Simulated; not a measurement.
Gas-phase reaction 2 R1 → P1, each structure at its B3LYP-D3(BJ)/def2-TZVP stationary point, reached from a drawn start (curvature not checked).
R1, N2 (SMILES N#N) (charge 0, multiplicity 1, Z-matrix in Å and degrees):
```
N
N 1 1.0909
```
P1, N4 (SMILES N#N.N#N) (charge 0, multiplicity 1):
```xyz
4

N      0.00000     0.00000    -3.10158
N      0.00000     0.00000    -2.01065
N      0.00000     0.00000     2.01065
N      0.00000     0.00000     3.10158
```

P less R. No zero-point or thermal terms. One arrangement of each flexible species, with no search for the lowest. No counterpoise correction.

Correlated levels freeze the cores. CBS: X⁻³ extrapolation of the correlation energy, Hartree–Fock from the larger set.

Codes used: the program with Gaussian orbitals. All values are computed, each at the level named.

Task: What reaction energy does revPBE/def2-TZVPPD give?

Result: 1 meV

Task: What reaction energy does PBE/def2-TZVPPD give?

Result: -3 meV

Task: Predict the reaction energy from CCSD(T)/CBS(aug-cc-pVTZ, aug-cc-pVQZ).

Result: -3 meV
